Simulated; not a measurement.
All-electron atom: Ru in [Kr] 4d7 5s1.

Method: scalar-relativistic Kohn-Sham, PBE, spin-polarised, spherical densities, finite nucleus; open shells are filled with parallel spins first (spin-orbit coupling, left out, can overturn this in heavy ions); Fermi nuclear charge, rms radius 4.4809 fm; computed with a radial shooting solver on a logarithmic mesh with Libxc functionals.

Energy parts (eV):
total: -123287.978
kinetic: 127487.164
electron-nucleus: -297415.580
Hartree: 50271.972
exchange-correlation: -3631.534

Orbitals (lengths in bohr, moments of r in powers of bohr; r(90%) holds 90 % of the orbital's charge):
orbital  occ.  eigenvalue (eV)      <r>     <r^2>  r(90%)
1s up       1        -21936.46  0.03344  0.001510  0.0599
1s down     1        -21936.44  0.03344  0.001510  0.0599
2s up       1        -3153.979   0.1457   0.02501   0.225
2s down     1        -3153.593   0.1457   0.02501   0.225
2p up       3        -2824.721   0.1270   0.01969   0.207
2p down     3        -2824.428   0.1270   0.01969   0.207
3s up       1        -555.2561   0.4027    0.1856   0.594
3s down     1        -555.0481   0.4027    0.1856   0.594
3p up       3        -447.0666   0.4030    0.1889   0.608
3p down     3        -446.8309   0.4030    0.1888   0.608
3d up       5        -273.0211   0.3842    0.1768   0.611
3d down     5        -272.6600   0.3841    0.1766   0.611
4s up       1         -76.9877    1.020     1.181    1.48
4s down     1         -75.1530    1.017     1.173    1.48
4p up       3         -47.1011    1.130     1.467    1.68
4p down     3         -45.1216    1.126     1.456    1.67
4d up       5          -5.9654    1.689     3.560    2.77
4d down     2          -3.8385    1.728     3.799    2.88
5s up       1          -4.7610    3.300     12.58    4.99
5s down     0          -3.2626    3.518     14.45    5.40
5p up       0          -1.1955    4.995     29.76    7.90

The highest occupied level is 4d down at -3.839 eV. Summed over all electrons, <r^2> = 52.55 bohr^2, which gives a Langevin (diamagnetic) susceptibility term of -41.6 x 10^-6 cm^3/mol.

Timing: the run behind this took 0.24 s of wall time on one thread (processor not recorded).
